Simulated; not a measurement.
The numbers below are computed, except where a source is named.
Q: Excited configurations of Bh2+: one electron is placed in a higher orbital outside [Rn] 5f14 6d4. The ground configuration is [Rn] 5f14 6d4 7s1. Code: a radial shooting solver on a logarithmic mesh with Libxc functionals. Model: scalar-relativistic Kohn-Sham, SCAN, spin-unpolarised, spherical densities, finite nucleus; meta-GGA in the generalised Kohn-Sham scheme; Fermi nuclear charge, rms radius 5.97 fm (estimated from 0.836 A^(1/3) + 0.57 fm). Excitation = E - E(ground); binding = E(ion) - E, where the ion is the core of charge +3; n* = 3/sqrt(2 binding) in atomic units, and the quantum defect is n - n*.

outer orbital  excitation (eV)  binding (eV)     n*  quantum defect  eigenvalue (eV)  <r> (bohr)
6f                      19.003         8.064  3.897           2.103           -6.254       5.332
7p                       9.898        17.170  2.671           4.329          -14.262       3.456
7f                      21.735         5.332  4.792           2.208           -4.363       9.504

Estimate the row for 7d.

A: excitation (eV) 16.947; binding (eV) 10.120; n* 3.479; quantum defect 3.521; eigenvalue (eV) -8.338; <r> (bohr) 5.238. The Delta-SCF ionisation energy is 27.067 eV (NIST Atomic Spectra Database: 26.7 eV, semi-empirical). Self-interaction in the functional shifts the binding energies and quantum defects, so they are the method's values and not measured ones. Spin polarisation and multiplet splitting are left out, so open shells lie too high by an amount that depends on their filling. Spin-orbit splitting is averaged out at the scalar-relativistic level.

Beside tabulated values, note that spin-unpolarised runs miss the spin-polarisation part of the exchange energy of open shells, and scalar-relativistic runs lack spin-orbit coupling.

Timing: 6 timed runs behind this needed 0.15 to 0.18 s of wall time each (median 0.17 s), on one thread (processor not recorded).
